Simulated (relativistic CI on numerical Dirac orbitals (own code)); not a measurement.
Es4+: 5f valence photoemission

Computed with this model: Dirac-Coulomb-Breit CI, KLI orbitals optimised for each configuration, QED by a radiative potential, valence Slater integrals scaled by 0.7, multiplet model of photoemission in the sudden approximation; configurations [Rn] 5f9 → [Rn] 5f8; 300 K; Lorentzian 0.2 eV and Gaussian 0.3 eV FWHM. Energies are those of the free ion, without screening or charge transfer. The energies are binding energies and can lie tens of eV above those of solids. S is read from ⟨S²⟩ = S(S + 1).

Computed curve for free ion, scaled to 100 at the maximum (points under 2 are left out and the grid is thinned):

```csv
Energy (eV),Intensity
53.3,2.1
53.4,2.4
53.6,3.7
53.7,4.7
53.8,6.5
54.0,16.2
54.1,30.4
54.3,86.8
54.4,100.0
54.5,84.8
54.7,43.7
54.8,40.7
54.9,39.1
55.1,28.3
55.2,29.3
55.4,31.3
55.5,23.5
55.6,15.3
55.8,9.5
55.9,11.3
56.0,16.8
56.2,32.0
56.3,31.3
56.5,21.1
56.6,23.7
56.7,36.1
56.9,86.1
57.0,98.6
57.1,92.3
57.3,85.2
57.4,89.5
57.6,64.5
57.7,45.5
57.8,33.4
58.0,24.8
58.1,21.5
58.2,18.8
58.4,26.3
58.5,34.2
58.7,34.3
58.8,25.9
58.9,17.3
59.1,11.4
59.2,12.8
59.3,13.7
59.5,10.3
59.6,8.1
59.8,4.3
59.9,3.3
60.0,2.8
60.2,3.2
60.3,3.7
60.4,4.0
60.6,3.0
60.7,2.4
60.9,2.2
61.0,2.8
61.1,3.7
61.3,3.9
61.4,2.9
```

The ground state has S = 2.09, and the centroid lies at 56.57 eV.
